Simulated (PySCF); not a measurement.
PySCF input (HF/def2-TZVPD):

```python
from pyscf import gto, scf, dft

mol = gto.M(
    atom='''
    Ca   -0.00000000   -0.00000000   -0.60863799
    F     0.00000000    0.00000000    1.35252886
    ''',
    basis='def2-tzvpd',
    charge=0,
    spin=1,
    symmetry='C2v',
    verbose=4,
)

mf = scf.UHF(mol).density_fit(auxbasis='def2-universal-jkfit')
mf.conv_tol = 1e-9
mf.max_cycle = 100
mf.max_memory = 1500
mf.kernel()
if not mf.converged:
    mf = mf.newton()
    mf.kernel(mf.make_rdm1())
mf.analyze()
```

End of the output:

```
Extra cycle  E= -776.309236326332  delta_E= -6.79e-11  |g|= 4.95e-06  |ddm|= 2.99e-05
converged SCF energy = -776.309236326332  <S^2> = 0.75026592  2S+1 = 2.0002659
**** SCF Summaries ****
Total Energy =                        -776.309236326331984
Nuclear Repulsion Energy =              48.568992467724001
One-electron Energy =                -1164.898918033119116
Two-electron Energy =                  340.020689239063131
Two-electron Coulomb Energy =          385.488451772660767
DFT Exchange-Correlation Energy =      -45.467762533597636
HOMO-LUMO gap [eV] =                     5.852383086158645
Wave-function symmetry = A1
alpha occupancy for each irrep:     A1   A2   B1   B2
                                     9    0    3    3
beta  occupancy for each irrep:     A1   A2   B1   B2
                                     8    0    3    3
**** MO energy ****
alpha MO #1 (A1 #1), energy= -149.337041755705 occ= 1
alpha MO #2 (A1 #2), energy= -26.1643192454994 occ= 1
alpha MO #3 (A1 #3), energy= -16.7944319902991 occ= 1
alpha MO #4 (B1 #1), energy= -13.6016122279967 occ= 1
alpha MO #5 (B2 #1), energy= -13.6016122279967 occ= 1
alpha MO #6 (A1 #4), energy= -13.6015636988492 occ= 1
alpha MO #7 (A1 #5), energy= -2.22464741458055 occ= 1
alpha MO #8 (A1 #6), energy= -1.46296745179264 occ= 1
alpha MO #9 (B1 #2), energy= -1.32485099360054 occ= 1
alpha MO #10 (B2 #2), energy= -1.32485099360054 occ= 1
alpha MO #11 (A1 #7), energy= -1.29305625391584 occ= 1
alpha MO #12 (A1 #8), energy= -0.545128736223482 occ= 1
alpha MO #13 (B1 #3), energy= -0.530541815236507 occ= 1
alpha MO #14 (B2 #3), energy= -0.530541815236507 occ= 1
alpha MO #15 (A1 #9), energy= -0.210346619217233 occ= 1
alpha MO #16 (B1 #4), energy= 0.013098983267108 occ= 0
alpha MO #17 (B2 #4), energy= 0.0130989832671062 occ= 0
alpha MO #18 (A1 #10), energy= 0.0422003588268183 occ= 0
alpha MO #19 (A1 #11), energy= 0.108487177387294 occ= 0
alpha MO #20 (A1 #12), energy= 0.115250590114367 occ= 0
alpha MO #21 (A2 #1), energy= 0.115250590114399 occ= 0
alpha MO #22 (A1 #13), energy= 0.134067333382118 occ= 0
alpha MO #23 (B1 #5), energy= 0.138286125774599 occ= 0
alpha MO #24 (B2 #5), energy= 0.138286125774595 occ= 0
alpha MO #25 (B1 #6), energy= 0.188008906532563 occ= 0
alpha MO #26 (B2 #6), energy= 0.18800890653257 occ= 0
alpha MO #27 (A1 #14), energy= 0.198632744669766 occ= 0
alpha MO #28 (B1 #7), energy= 0.231139117695442 occ= 0
alpha MO #29 (B2 #7), energy= 0.231139117695438 occ= 0
alpha MO #30 (A1 #15), energy= 0.290829933561051 occ= 0
alpha MO #31 (A1 #16), energy= 0.346378207682438 occ= 0
alpha MO #32 (A2 #2), energy= 0.346378207682379 occ= 0
alpha MO #33 (B1 #8), energy= 0.370327828848831 occ= 0
alpha MO #34 (B2 #8), energy= 0.370327828848829 occ= 0
alpha MO #35 (A1 #17), energy= 0.3747247233594 occ= 0
alpha MO #36 (A1 #18), energy= 0.497440871192261 occ= 0
alpha MO #37 (A1 #19), energy= 0.660937036592081 occ= 0
alpha MO #38 (A2 #3), energy= 0.660937036592049 occ= 0
alpha MO #39 (A1 #20), energy= 0.795286006240708 occ= 0
alpha MO #40 (B1 #9), energy= 0.804614599117297 occ= 0
alpha MO #41 (B2 #9), energy= 0.804614599117295 occ= 0
alpha MO #42 (B1 #10), energy= 0.965708933405802 occ= 0
alpha MO #43 (B2 #10), energy= 0.9657089334058 occ= 0
alpha MO #44 (A1 #21), energy= 1.08640852501074 occ= 0
alpha MO #45 (B1 #11), energy= 1.12559833635306 occ= 0
alpha MO #46 (B2 #11), energy= 1.12559833635307 occ= 0
alpha MO #47 (A1 #22), energy= 1.24569012122074 occ= 0
alpha MO #48 (A1 #23), energy= 1.34034709117026 occ= 0
alpha MO #49 (A1 #24), energy= 1.65594294150412 occ= 0
alpha MO #50 (A2 #4), energy= 1.65594294150419 occ= 0
alpha MO #51 (B1 #12), energy= 1.76170124052014 occ= 0
alpha MO #52 (B2 #12), energy= 1.76170124052015 occ= 0
alpha MO #53 (A1 #25), energy= 1.77241523178627 occ= 0
alpha MO #54 (A1 #26), energy= 2.05205246994873 occ= 0
alpha MO #55 (A1 #27), energy= 2.63401811989007 occ= 0
alpha MO #56 (A2 #5), energy= 2.63401811989011 occ= 0
alpha MO #57 (B1 #13), energy= 2.67942913065385 occ= 0
alpha MO #58 (B2 #13), energy= 2.67942913065385 occ= 0
alpha MO #59 (A1 #28), energy= 2.88282278045853 occ= 0
alpha MO #60 (B1 #14), energy= 3.87010299746558 occ= 0
alpha MO #61 (B2 #14), energy= 3.8701029974656 occ= 0
alpha MO #62 (A1 #29), energy= 4.05515543006195 occ= 0
alpha MO #63 (A1 #30), energy= 4.55953629042448 occ= 0
alpha MO #64 (A1 #31), energy= 7.49797278325845 occ= 0
alpha MO #65 (A2 #6), energy= 7.49797278325837 occ= 0
alpha MO #66 (B1 #15), energy= 7.50783585091588 occ= 0
alpha MO #67 (B2 #15), energy= 7.50783585091588 occ= 0
alpha MO #68 (B1 #16), energy= 7.51111068290631 occ= 0
alpha MO #69 (B2 #16), energy= 7.51111068290631 occ= 0
alpha MO #70 (A1 #32), energy= 7.58917156653062 occ= 0
alpha MO #71 (A1 #33), energy= 9.17241722436063 occ= 0
alpha MO #72 (A2 #7), energy= 9.17241722436058 occ= 0
alpha MO #73 (B1 #17), energy= 9.20693024272451 occ= 0
alpha MO #74 (B2 #17), energy= 9.20693024272452 occ= 0
alpha MO #75 (A1 #34), energy= 9.28092167924203 occ= 0
alpha MO #76 (A1 #35), energy= 58.8250757316519 occ= 0
beta  MO #1 (A1 #1), energy= -149.335530574258 occ= 1
beta  MO #2 (A1 #2), energy= -26.1642363843882 occ= 1
beta  MO #3 (A1 #3), energy= -16.7918993890161 occ= 1
beta  MO #4 (B1 #1), energy= -13.6008776783603 occ= 1
beta  MO #5 (B2 #1), energy= -13.6008776783602 occ= 1
beta  MO #6 (A1 #4), energy= -13.5995822056402 occ= 1
beta  MO #7 (A1 #5), energy= -2.21725969225567 occ= 1
beta  MO #8 (A1 #6), energy= -1.46135343307328 occ= 1
beta  MO #9 (B1 #2), energy= -1.32253161083889 occ= 1
beta  MO #10 (B2 #2), energy= -1.32253161083888 occ= 1
beta  MO #11 (A1 #7), energy= -1.28740216745892 occ= 1
beta  MO #12 (A1 #8), energy= -0.543242329823151 occ= 1
beta  MO #13 (B1 #3), energy= -0.531341237292725 occ= 1
beta  MO #14 (B2 #3), energy= -0.531341237292725 occ= 1
beta  MO #15 (A1 #9), energy= 0.00472449409751001 occ= 0
beta  MO #16 (B1 #4), energy= 0.0419541253703422 occ= 0
beta  MO #17 (B2 #4), energy= 0.0419541253703422 occ= 0
beta  MO #18 (A1 #10), energy= 0.0625587694864679 occ= 0
beta  MO #19 (A1 #11), energy= 0.131558522142054 occ= 0
beta  MO #20 (A1 #12), energy= 0.133531609360652 occ= 0
beta  MO #21 (A2 #1), energy= 0.133531609360691 occ= 0
beta  MO #22 (B1 #5), energy= 0.166717567224522 occ= 0
beta  MO #23 (B2 #5), energy= 0.166717567224522 occ= 0
beta  MO #24 (A1 #13), energy= 0.167856165933444 occ= 0
beta  MO #25 (B1 #6), energy= 0.199251524387764 occ= 0
beta  MO #26 (B2 #6), energy= 0.199251524387767 occ= 0
[...]
```
